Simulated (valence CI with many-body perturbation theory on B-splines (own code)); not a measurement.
# Sensitivity of CI+MBPT for Th51+

Calculated by valence CI with perturbative core correlation (CI+MBPT): three valence electrons over a frozen Dirac-Fock core [Kr], a basis of 6 s, 6 p, 5 d, 5 f, 1 g functions for each j, with the one-electron correlation potential Σ1 (screened to all orders), the two-electron term Σ2, the three-electron term Σ3, Breit, model QED; selected single and double excitations, second order for the rest, scaled by the run's own slope (own B-spline code, finite nucleus).

No measured spectrum was set against this ion. As an estimate, large intervals hold to a few tenths of a per cent, small ones and those within an open d or f shell to about a per cent. Only levels of the ground parity were solved; by the run's estimate the other parity begins above the list, which can be wrong where configurations are misplaced.

The reference run has the lowest level (4d3/2^3) J=3/2 and an ionisation energy of 2937.20 eV. Its largest variational space holds 2404 state functions.

Levels are named by their leading jj configuration (3d3/2^4 stands for four electrons in 3d with j = 3/2), which in mixed levels can hold well under half, so a name can repeat and another be missing. Letters in brackets count levels of one name in rising energy.

Changed runs:
A. screening of Σ1 on → off
B. hole-hole ladder in Σ2 on → off; factor on the speed of light 1 → 100; QED terms on → off
C. highest l in the core sums 6 → 3
D. box radius (bohr) 2.8717 → 0.25 (bad on purpose)

Excitation energies of the reference run in cm⁻¹, and shifts in cm⁻¹:

| Level | Reference | A | C |
| --- | --- | --- | --- |
| (4d3/2^2 4d5/2) J=5/2 [a] | 386973 | +330 | -133 |
| (4d3/2^2 4d5/2) J=3/2 | 410022 | +327 | -227 |
| (4d3/2^2 4d5/2) J=9/2 | 431325 | +330 | +251 |
| (4d3/2^2 4d5/2) J=7/2 | 431939 | +332 | +19 |
| (4d3/2^2 4d5/2) J=1/2 | 433322 | +328 | -338 |
| (4d3/2^2 4d5/2) J=5/2 [b] | 531102 | +333 | -287 |
| (4d3/2 4d5/2^2) J=7/2 [a] | 810846 | +656 | -439 |
| (4d3/2 4d5/2^2) J=9/2 | 833069 | +660 | -246 |
| (4d3/2 4d5/2^2) J=3/2 [a] | 850164 | +656 | -728 |
| (4d3/2 4d5/2^2) J=1/2 | 863070 | +656 | -819 |
| (4d3/2 4d5/2^2) J=5/2 [a] | 865014 | +653 | -565 |
| (4d3/2 4d5/2^2) J=11/2 | 872848 | +660 | +68 |
| Ionisation energy (eV) | 2937.20 | +0.21 | +1.06 |

Run B ends with another lowest level, (4d3/2^2 4d5/2) J=3/2, and an ionisation energy of 2899.39 eV.

Run D: It gave no result. The program said: "index 2 is out of bounds for axis 1 with size 2".

Run times: 5 timed runs behind this (1 unconverged or failed) lasted 0.2 to 15 s of wall time each (median 14 s), on one thread of AMD EPYC 9R45 (Zen 5). The hosts were shared with other jobs, which can slow a run.
